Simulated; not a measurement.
Input (RI-MP2/def2-TZVPPD):
A basis named .json is the Basis Set Exchange file of that set.

Input:
```yaml
crystal:
  periodic: [false, false, false]
  atoms:
    - {symbol: Pt, position_ang: [-0.00000000, -0.00000000, -0.11970532]}
    - {symbol: C, position_ang: [0.00000000, 0.00000000, 1.55616920]}
basis:
  gaussian:
    orbitals: def2-TZVPPD.json
    fitting: {mean_field: def2-universal-jkfit, correlation: def2-TZVPPD-RIFIT.json}
total_charge: -1
magnetization: {spin_polarized: true, initial_magnetization: 1}
correlation: {method: mp2, electrons: outside_noble_gas}
```

Output:

```
Functional definition: HF
integrals: 0.03 GiB planned
302 factors; integrals over basis functions are off by at most 3.2e-1 eV
285 factors; integrals over basis functions are off by at most 8.9e-1 eV
mean field: 0.15 GiB planned
mean field evaluation 1: about -4246.6348 eV, gradient 2.0e1 eV
mean field evaluation 2: about -4247.8800 eV, gradient 1.9e1 eV
mean field evaluation 4: about -4249.2116 eV, gradient 2.4e0 eV
mean field evaluation 8: about -4249.4686 eV, gradient 3.7e-1 eV
mean field evaluation 16: about -4249.4820 eV, gradient 4.4e-2 eV
mean field evaluation 32: about -4246.6348 eV, gradient 2.0e1 eV
mean field evaluation 64: about -4247.7745 eV, gradient 1.2e0 eV
mean field evaluation 96: about -4249.4200 eV, gradient 1.8e0 eV
mean field evaluation 128: about -4249.4819 eV, gradient 1.3e-1 eV
mean field evaluation 160: about -4247.7170 eV, gradient 4.1e0 eV
mean field evaluation 192: about -4249.4689 eV, gradient 3.5e-1 eV
mean field -4249.53686184 eV, -156.1675992332 hartree, gradient 3.3e-6 eV, S^2 1.235535; 17 other end points of the search recorded, 0 dependent functions left out
5 core orbitals not correlated
reference -4249.53686184 eV, -156.1675992332 hartree; 8, 7 occupied and 83, 84 virtual orbitals, 285 factors
second order -15.45757354 eV of doubles, -0.00000000 eV of singles
Total energy: -4264.99443539 eV, -156.7356545834 hartree
```

This state (charge -1, doublet) is run at the relaxed geometry of the species with charge 0 and multiplicity 1.

The determinant is spin-contaminated: <S^2> is 1.24 against 0.75 for a pure state.
